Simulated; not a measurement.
Reactions of `C[NH][AlH][O][SiH3]`.

Calculated with an electronic-structure code (gas phase, PBE0-D4/def2-TZVP geometries, no zero-point term in ΔE). CBS: MP2 limit from def2 TZ/QZ plus the TZ coupled-cluster correction, frozen cores. This one scheme is used for every species, atoms too. Functionals use def2-TZVPP. Open shells (•) are unrestricted, without spin–orbit coupling. Spin–orbit coupling would lower the free atoms: a little for Al, C, O, Si. Bonds to Br are less sure, by a few kJ/mol each and by 10 to 20 or more in all where they break to atoms, as the def2 sets lack core-valence functions. Scalar relativity is left out up to krypton. Each species was taken in one conformer, which may not be the lowest.

| reaction | ωB97X-V (kcal/mol) | CCSD(T)/CBS(def2) (kcal/mol) |
| --- | --- | --- |
| `C[NH][AlH][O][SiH3]` → `[OH][AlH][CH2]N[SiH3]` | 40.4 | 40.9 |
| `C[NH][AlH][O][SiH3]` + H–F → `[F][AlH][O][SiH3]` + CH₃NH₂ | -23.1 | -22.2 |
| `C[NH][AlH][O][SiH3]` + `[BH2][AlH][OH]` → `[BH2][AlH][O][SiH3]` + `C[NH][AlH][OH]` | 1.5 | 1.4 |
| `C[NH][AlH][O][SiH3]` + `CF` → `F[CH2][AlH][O][SiH3]` + CH₃NH₂ | 27.9 | 29.0 |
| `C[NH][AlH][O][SiH3]` + H₂ → `[AlH2][O][SiH3]` + CH₃NH₂ | 17.8 | 19.1 |
| `C[NH][AlH][O][SiH3]` + HBr → `[SiH3][O][AlH][Br]` + CH₃NH₂ | -17.1 | -17.4 |
| `C[NH][AlH][O][SiH3]` → Al• + C• + 8 H• + N• + O• + Si• | 1098.4 | 1096.4 |
| `C[NH][AlH][O][SiH3]` + H₂ → `C[NH][AlH2]` + `O[SiH3]` | 33.5 | 34.8 |

Largest T1 diagnostic: 0.018, for Al•.

Wall-clock times of runs on species here (2 to 13 atoms): PBE0-D4/def2-TZVPP single point (16 runs), 0.05 to 4.6 s each; wB97X-V/def2-TZVPP single point (16 runs), 0.15 to 12 s each; PBE0-D4/def2-TZVP relaxation (16 runs), 0.15 s to 2.1 min each; PBE0-D4/def2-TZVP vibrational analysis (13 runs), 0.15 s to 2.2 min each. They ran on 2 to 4 threads of various AMD EPYC, Arm Neoverse and Intel Xeon processors (where recorded). Some hosts were shared, and the program was a development build.
